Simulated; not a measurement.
The numbers below are computed, except where a source is named.
Species: the scandium ion Sc19+. Configuration: 1s1.5 2p0.5 (fractional occupations, a model configuration).

Level of theory: Dirac Kohn-Sham, LDA (Slater exchange, VWN5 correlation), spin-unpolarised, spherical densities, finite nucleus; open shells fill j = l - 1/2 first; Fermi nuclear charge, rms radius 3.5459 fm (a radial shooting solver on a logarithmic mesh with Libxc functionals).

Energy parts (eV):
part                      energy
total                  -9528.253
kinetic                 9637.859
electron-nucleus      -19443.426
Hartree                  512.184
exchange-correlation    -234.870

Orbitals (lengths in bohr, moments of r in powers of bohr; <r^-3> diverges for s and p1/2; r(90%) holds 90 % of the orbital's charge):
| orbital | occ. | eigenvalue (eV) | <r^4> | <r^2> | <r^-3> | r(90%) |
|---|---|---|---|---|---|---|
| 1s1/2 | 1.5 | -5626.093 | 0.0001216 | 0.006928 | - | 0.128 |
| 2s1/2 | 0 | -1333.640 | 0.01712 | 0.1020 | - | 0.451 |
| 2p1/2 | 0.5 | -1307.410 | 0.01061 | 0.07501 | - | 0.401 |
| 2p3/2 | 0 | -1299.911 | 0.01087 | 0.07605 | 337.3 | 0.403 |
| 3p1/2 | 0 | -568.8339 | 0.3171 | 0.4607 | - | 0.931 |
| 3p3/2 | 0 | -566.6395 | 0.3221 | 0.4645 | 98.77 | 0.935 |
| 3d3/2 | 0 | -562.1386 | 0.1747 | 0.3290 | 18.85 | 0.808 |
| 3d5/2 | 0 | -561.4747 | 0.1757 | 0.3300 | 18.61 | 0.809 |

The highest occupied level is 2p1/2 at -1307.4 eV. The configuration is held as typed, so some empty levels lie below it. Summed over all electrons, <r^2> = 0.04790 bohr^2, which gives a Langevin (diamagnetic) susceptibility term of -0.0379 x 10^-6 cm^3/mol. The electron density at the nucleus is 5054 e/bohr^3. The density falls to 0.001 e/bohr^3 at r = 0.75 bohr.

Time and hardware: the calculation behind this took 5.1 s of wall time on one thread (processor not recorded).
